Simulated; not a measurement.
Reactions of CH₉ClN₂Si₂, SMILES `N[SiH2]C[SiH](N)Cl`.

Computed with an electronic-structure code on PBE0-D4/def2-TZVP structures; ΔE is electronic, products minus reactants. CCSD(T)/CBS is the MP2 limit (def2-TZVPP, def2-QZVPP) plus CCSD(T) − MP2 in def2-TZVPP, frozen cores. This one scheme is used for every species. DFT in def2-TZVPP. Triplets are unrestricted, without spin–orbit coupling. For Br, Ge outer-core shells are correlated without core-valence functions, which leaves a few kJ/mol of doubt a bond. Scalar relativity is left out up to krypton. Each species was taken in one conformer, which may not be the lowest.

```tsv
reaction	CCSD(T)/CBS(def2) (kJ/mol)
`N[SiH2]C[SiH](N)Cl` → `[CH2]` (triplet) + `N[SiH2][SiH](N)Cl`	513
`N[SiH2]C[SiH](N)Cl` + `N[SiH](N)F` → `N[SiH2]N[SiH](N)F` + `C[SiH](N)Cl`	-55
`N[SiH2]C[SiH](N)Cl` + ethanol → `CCO[SiH2]N` + `C[SiH](N)Cl`	-93
`N[SiH2]C[SiH](N)Cl` + HCl → `N[SiH](Cl)Cl` + `C[SiH2]N`	-73
`N[SiH2]C[SiH](N)Cl` + HBr → `N[SiH](Cl)Br` + `C[SiH2]N`	-70
`N[SiH2]C[SiH](N)Cl` + H₂O → `N[SiH](O)Cl` + `C[SiH2]N`	-81
`N[SiH2]C[SiH](N)Cl` + `[NH2][GeH2][OH]` → `N[SiH2][O][GeH2][NH2]` + `C[SiH](N)Cl`	-115
`N[SiH2]C[SiH](N)Cl` + `NCN` → `NCN[SiH2]N` + `C[SiH](N)Cl`	?
`N[SiH2]C[SiH](N)Cl` + CH₃OH → `CO[SiH](N)Cl` + `C[SiH2]N`	?
`N[SiH2]C[SiH](N)Cl` + `N[SiH](F)S` → `N[SiH2]S[SiH](N)F` + `C[SiH](N)Cl`	?
```

**Question.** Fill in the missing values. (An estimate is asked.)

**Answer.** The program gave: `N[SiH2]C[SiH](N)Cl` + `NCN` → `NCN[SiH2]N` + `C[SiH](N)Cl`: -44.6 kJ/mol; `N[SiH2]C[SiH](N)Cl` + CH₃OH → `CO[SiH](N)Cl` + `C[SiH2]N`: -83.8 kJ/mol; `N[SiH2]C[SiH](N)Cl` + `N[SiH](F)S` → `N[SiH2]S[SiH](N)F` + `C[SiH](N)Cl`: -57.0 kJ/mol.

Largest T1 diagnostic: 0.011, for `N[SiH2][O][GeH2][NH2]`.

Wall-clock times of runs on species here (2 to 15 atoms): PBE0-D4/def2-TZVPP single point (23 runs), 0.2 to 5 s each on 2 to 4 threads, plus one NVIDIA H100 GPU for 4 of the runs; PBE0-D4/def2-TZVP vibrational analysis (17 runs), 0.8 s to 2.7 min each on 2 to 4 threads, plus one NVIDIA H100 GPU for one of the runs. They ran on various AMD EPYC and Arm Neoverse processors (where recorded). Some hosts and some GPUs were shared with other jobs. The program was a development build.
